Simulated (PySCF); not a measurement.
Parent: `[CH2:1]=[C:2]1[CH:3]=[CH:4][CH:5]=[CH:6][CH:7]=[CH:8]1`, C8H8.

Method: PBE0/def2-SV(P) geometry optimisation, gas phase (PySCF). One conformer each, not checked by frequencies here.

| coordinate of the parent | value |
| --- | --- |
| C1=C2 | 1.357 Å |
| C2–C3 | 1.464 Å |
| C3–C4 | 1.355 Å |
| C4–C5 | 1.446 Å |
| C5–C6 | 1.356 Å |
| C6–C7 | 1.446 Å |
| C7–C8 | 1.355 Å |
| C2–C8 | 1.464 Å |
| C1–C2–C3 | 119.0° |
| C1–C2–C8 | 119.0° |
| C3–C2–C8 | 122.0° |
| C2–C3–C4 | 131.2° |
| C3–C4–C5 | 130.0° |
| C4–C5–C6 | 127.9° |
| C5–C6–C7 | 127.9° |
| C6–C7–C8 | 130.0° |
| C2–C8–C7 | 131.2° |

Problem. How does the shared frame change in `[CH2:1]=[C:2]1[CH:3]=[CH:4][CH:5]=[CH:6][CH:7]=[C:8]1[Cl:9]`, C8H7Cl? Atoms pair as C1 = C1, C2 = C2, C3 = C3, C4 = C4, C5 = C5, C6 = C6, C7 = C7, C8 = C8 (parent first).

Solution. 
```
  parent  relative  value in the relative  change
   C1=C2     C1=C2                1.356 Å  -0.001
   C2–C3     C2–C3                1.464 Å   0.000
   C3–C4     C3–C4                1.356 Å  +0.001
   C4–C5     C4–C5                1.441 Å  -0.005
   C5–C6     C5–C6                1.356 Å   0.000
   C6–C7     C6–C7                1.441 Å  -0.005
   C7–C8     C7–C8                1.359 Å  +0.004
   C2–C8     C2–C8                1.475 Å  +0.011
C1–C2–C3  C1–C2–C3                 117.8°    -1.2
C1–C2–C8  C1–C2–C8                 121.6°    +2.6
C3–C2–C8  C3–C2–C8                 120.6°    -1.4
C2–C3–C4  C2–C3–C4                 133.0°    +1.8
C3–C4–C5  C3–C4–C5                 129.8°    -0.2
C4–C5–C6  C4–C5–C6                 127.0°    -0.9
C5–C6–C7  C5–C6–C7                 128.4°    +0.5
C6–C7–C8  C6–C7–C8                 130.9°    +0.9
C2–C8–C7  C2–C8–C7                 130.4°    -0.8
```

Of the parent's bonds, C2–C8 changes most (+0.011 Å). Bonds of the relative outside the shared frame: C8–Cl9 1.743 Å. Point group C2v → Cs.

Time and hardware: of two timed runs behind this (PBE0/def2-SV(P) geometry optimisation; inputs of 16 atoms), the shorter took 29 s of wall time and the longer 46 s, on one thread of AMD EPYC 9R45 or Arm Neoverse N1. The hosts were shared with other jobs, which can slow a run.
